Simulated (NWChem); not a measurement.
# AlNH5O2F; SMILES of its parts N.[OH][Al]([F])[OH]

```xyz
10

Al     0.0998     0.0180    -0.2473
F      1.7413     0.2608     0.1171
O     -0.7363     1.3971    -0.8966
H     -0.2275     2.1172    -1.2983
O     -0.4001    -1.5867    -0.6916
H     -0.2497    -1.9254    -1.5862
N     -0.7260    -0.1068     1.5914
H     -1.4405     0.6236     1.7126
H     -0.0346    -0.0209     2.3481
H     -1.1760    -1.0314     1.6548
```
Atoms are numbered in this order, from 1.

Computed with NWChem. Pople sets run with spherical d functions. Geometry: optimised at PBE-D3(BJ)/def2-SVP. Atomic charges in e: unrestrained fits to the electrostatic potential beside Mulliken populations; buried atoms are poorly determined by the fit.

Q: Predict the results for Hartree-Fock/6-31G*. Quantities: ESP Al1; Mulliken Al1; ESP F2; Mulliken F2; ESP O3; Mulliken O3; ESP O5; Mulliken O5; ESP N7; Mulliken N7; relative RMS misfit of the potential (%).

A: 
```
Quantity                                  Result
----------------------------------------  ------
ESP Al1                                     1.37
Mulliken Al1                                1.46
ESP F2                                     -0.59
Mulliken F2                                -0.62
ESP O3                                     -0.97
Mulliken O3                                -0.97
ESP O5                                     -0.97
Mulliken O5                                -0.98
ESP N7                                     -0.61
Mulliken N7                                -1.10
relative RMS misfit of the potential (%)      11
```
